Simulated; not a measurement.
Kinetic energies: the exact non-interacting value of the Kohn-Sham orbitals and orbital-free approximations, as 100 (|E| - |E exact|)/|E exact|, negative where the magnitude is too small. Species: Li [He] 2s1; Ga3+ [Ar] 3d10; Cn [Rn] 5f14 6d10 7s2. Method: non-relativistic Kohn-Sham, PBE, spin-polarised, spherical densities, point nucleus; computed with a radial shooting solver on a logarithmic mesh with Libxc functionals. Every spin shell is full or empty, so the densities are truly spherical. Functionals are evaluated on that one density, not self-consistently.

| functional | Li | Ga3+ | Cn |
|---|---|---|---|
| exact (hartree) | 7.41580 | 1921.22 | 40936.4 |
| Thomas-Fermi | -10.26 | -6.26 | -4.13 |
| von Weizsacker | -2.71 | -51.13 | -68.40 |
| TF + vW | +87.03 | +42.60 | +27.46 |
| TF + vW/5 | +9.20 | +3.51 | +2.19 |
| LC94 | +0.33 | -0.08 | +0.04 |
| revAPBEK | +1.14 | +0.25 | +0.17 |
| Thakkar | +0.59 | -0.54 | -0.86 |
| LKT | +57.62 | +23.12 | +14.03 |
| DePristo-Kress | -0.28 | -0.17 | -0.20 |

Run times: 3 timed runs behind this took 0.16 to 0.54 s of wall time each, on one thread (processor not recorded).
